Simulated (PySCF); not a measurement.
Species: CH6BPS.
SMILES: `CSBP`

The calculation used MP2 and CCSD/aug-cc-pVDZ in PySCF, restricted Hartree–Fock reference, 12 core orbitals frozen, non-relativistic, gas phase, PBE0-D3(BJ)/def2-SVP geometry.

E(HF) = -804.34278 Eh.

(1) How large is the problem?

(2) What are the MP2 and CCSD correlation energies?

(3) What is the T1 diagnostic?

(4) How does correlation change the dipole moment?

## Answers

(1) 154 basis functions and 48 electrons; 12 orbitals frozen, which leaves o = 12 correlated occupied and v = 130 virtual orbitals. That is o·v = 1560 singles and o·v(o·v + 1)/2 = 1217580 distinct closed-shell doubles amplitudes before symmetry; the costliest CCSD step grows as o²v⁴ = 4.1 × 10^10.

(2) MP2 -0.5142 Eh and CCSD -0.5749 Eh, which gives totals of -804.85703 and -804.91772 Eh. That is 0.652 eV for each correlated electron at CCSD (1509 kJ/mol in all, 0.071 % of the total energy); MP2 gives 89.4 % of the CCSD value.

(3) 0.0158, below the customary warning level of 0.02. It is the norm of the spatial-orbital singles amplitudes over the root of the number of correlated electrons, so the norm is 0.077.

(4) HF gives 1.57 D and CCSD (unrelaxed density) 1.61 D, a change of +0.04 D; the two vectors are 9° apart.

Connected triples and the basis-set limit are missing.

The values belong to the conformer `[CH3:1][S:2][BH:3][PH2:4]`: C1–S2–B3–P4 6°, H–P4–B3–S2 -146°, H–P4–B3–S2 -47°.

The PySCF run behind this (10 atoms in its input) took 3.2 min on one thread (processor not recorded).
